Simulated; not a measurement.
All-electron atom: the californium ion Cf80+ in [Ar].

Calculated with a radial shooting solver on a logarithmic mesh with Libxc functionals: Dirac Kohn-Sham, BLYP, spin-unpolarised, spherical densities, finite nucleus; Fermi nuclear charge, rms radius 5.84 fm (estimated from 0.836 A^(1/3) + 0.57 fm).

Energy parts (eV):
| part | energy |
|---|---|
| total | -676560.67 |
| kinetic | 908537.29 |
| electron-nucleus | -1637289.24 |
| Hartree | 59519.99 |
| exchange-correlation | -7328.71 |

Orbitals (lengths in bohr, moments of r in powers of bohr; r(90%) holds 90 % of the orbital's charge):
orbital	occ.	eigenvalue (eV)	r(90%)
1s1/2	2	-142462.5	0.0231
2s1/2	2	-33005.70	0.0807
2p1/2	2	-32243.88	0.0694
2p3/2	4	-26898.98	0.0836
3s1/2	2	-12954.84	0.186
3p1/2	2	-12663.18	0.178
3p3/2	4	-11231.64	0.200

The highest occupied level is 3p3/2 at -11231.6 eV. For comparison, the ionisation energy in NIST's Atomic Spectra Database is 11300 eV (theoretical). In exact Kohn-Sham theory the highest level is minus the ionisation energy, but local and semilocal functionals leave it too shallow, through self-interaction and a potential that decays too fast; potentials with the right tail come closer.

The run behind this took 0.05 s (wall time) on one thread (processor not recorded).
